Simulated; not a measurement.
Task: These are the eigenvalues of the occupied orbitals of an atom or ion with whole-number occupations (Ry). Calculated with a radial shooting solver on a logarithmic mesh with Libxc functionals: non-relativistic Kohn-Sham, TPSS, spin-polarised, spherical densities, point nucleus; meta-GGA in the generalised Kohn-Sham scheme.

| orbital | eigenvalue |
|---|---|
| 1s down | -9212.840 |
| 1s up | -9212.839 |
| 2s up | -1681.110 |
| 2s down | -1680.955 |
| 2p up | -1633.595 |
| 2p down | -1633.478 |
| 3s up | -482.0674 |
| 3s down | -482.0108 |
| 3p up | -458.4294 |
| 3p down | -458.3721 |
| 3d up | -414.4934 |
| 3d down | -414.3867 |
| 4s up | -170.1853 |
| 4s down | -170.1241 |
| 4p up | -158.8424 |
| 4p down | -158.7612 |
| 4d up | -137.6867 |
| 4d down | -137.5614 |
| 4f up | -108.2253 |
| 4f down | -108.0849 |
| 5s up | -78.40270 |
| 5s down | -77.69881 |
| 5p up | -73.37361 |
| 5p down | -72.67141 |
| 5d up | -64.23480 |

Which element is it, and in what charge state? The configuration may be excited. Open shells, if any, are filled with parallel spins first.

Result: Z = 102, nobelium, charge +29: No29+ in [Xe] 4f14 5d5. The list shows which subshells hold electrons but not how many an open one holds; the 1s level, -4606.4 hartree, gives Z - s = 96.0 by -(Z - s)^2/2, which with screening narrows Z to a few neighbours, and the depths of the outer levels then fix element, charge and occupations together.

Run time: the calculation behind this took 0.28 s on one thread (processor not recorded).
